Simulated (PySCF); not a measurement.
Work out the structure from these simulated measurements.

Formula: C9H13S; charge +1.

- Valence photoelectron: vertical ionisation energy: 14.34 eV [ΔSCF PBE0/def2-SVPD]
- Polarisability: 116.6 au [PBE0/def2-SVPD]
- NMR, other nuclei: isotropic shieldings of nuclei other than C and H, by class: 142 (1 S) ppm [GIAO PBE0/pcSseg-1]
- UV, strongest line: among the 10 lowest singlet transitions: S10 at 6.08 eV (204 nm, f = 0.311) [TDDFT PBE0/def2-SVPD]
- Rotational structure: rotational constants A, B, C: 2.177, 0.783, 0.660 GHz [PBE0-D3(BJ)/def2-SVP]
- UV, first state: lowest singlet excitation: 4.49 eV (276 nm, f = 0.033) [TDDFT PBE0/def2-SVPD]
- 1H NMR: chemical shifts (computed TMS as zero) by class: 9.53 (1 H), 9.50 (1 H), 9.32 (1 H), 8.97 (1 H), 1.64 (9 H) ppm [GIAO PBE0/pcSseg-1]
- 13C NMR: chemical shifts (computed TMS as zero) by class: 172.5 (1 C), 162.0 (1 C), 158.4 (1 C), 158.3 (1 C), 141.9 (1 C), 41.2 (1 C), 31.7 (3 C) ppm [GIAO PBE0/pcSseg-1]
- Triplet: lowest triplet excitation (Tamm–Dancoff): 3.20 eV [TDA PBE0/def2-SVPD]

Gas-phase values; electronic properties from PySCF, density fitting. Levels stand in brackets. Isolated species at its PBE0-D3(BJ)/def2-SVP geometry, gas phase. NMR values are class means; diastereotopic atoms form classes of their own.

**Question.** What is the compound? Reason from the data.

**Answer.** Numbering: `[CH3:1][C:2]([CH3:3])([CH3:4])[c:5]1[cH:6][cH:7][cH:8][s+:9][cH:10]1`. 9 carbons fall into 7 classes; from least to most shielded: substituted aromatic carbon [C5] (172.5 ppm), aromatic CH next to a ring sulfur [C8] (162.0 ppm), aromatic CH carbon [C6] (158.4 ppm), aromatic CH next to a ring sulfur [C10] (158.3 ppm), aromatic CH carbon [C7] (141.9 ppm), benzylic-type carbon [C2] (41.2 ppm), methyl carbon [C1/C3/C4] (31.7 ppm, 3 C, up to 6.2 ppm apart in this geometry). Hydrogen classes from least to most shielded: 1 H on an aromatic CH next to a ring sulfur, C8 (9.53 ppm), 1 H on an aromatic CH next to a ring sulfur, C10 (9.50 ppm), 1 H on an aromatic CH carbon, C6 (9.32 ppm), 1 H on an aromatic CH carbon, C7 (8.97 ppm), 9 H on 3 methyl carbons, C1/C3/C4 (1.64 ppm, a mean of values up to 0.6 ppm apart in this geometry). The other shieldings belong to: 142 ppm, ring sulfur [S9]. The optimised geometry has point group Cs and is an asymmetric top. Structure: `CC(C)(C)c1ccc[s+]c1`. The assignments are read from this structure; whether some other isomer fits the data as well wasn't checked.

Conformer computed: `[CH3:1][C:2]([CH3:3])([CH3:4])[c:5]1[cH:6][cH:7][cH:8][s+:9][cH:10]1`: C1–C2–C5–C6 60°.

Wall times with 23 atoms in the input: PBE0/pcSseg-1 NMR shielding, 76 s; PBE0-D3(BJ)/def2-SVP geometry optimisation, 5.7 min; TDDFT PBE0/def2-SVPD, 12 min. They ran on one thread of Arm Neoverse V1. The times give a sense of scale, and aren't a controlled comparison. The hosts were shared with other jobs, which can slow a run.
